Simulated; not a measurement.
Molecule: CLiN, charge 0, multiplicity 1. SMILES: [Li][N][C]

Atoms: Li1, C2, N3. Bonds: Li1-N3, C2-N3.

Optimised bond lengths (Å) and angles (degrees) at several levels: SVWN5/def2-TZVP with the program; r2SCAN/def2-TZVP with the program; B3LYP-D3(BJ)/def2-TZVP with the program; PBE0/def2-TZVP with the program; MP2/def2-TZVP with the program.

| coordinate | SVWN5/def2-TZVP | r2SCAN/def2-TZVP | B3LYP-D3(BJ)/def2-TZVP | PBE0/def2-TZVP | MP2/def2-TZVP |
|---|---|---|---|---|---|
| Li1-N3 | 1.751 | 1.771 | 1.758 | 1.758 | 1.790 |
| C2-N3 | 1.174 | 1.174 | 1.171 | 1.171 | 1.184 |
| Li1-N3-C2 | 180.0 | 180.0 | 180.0 | 180.0 | 180.0 |
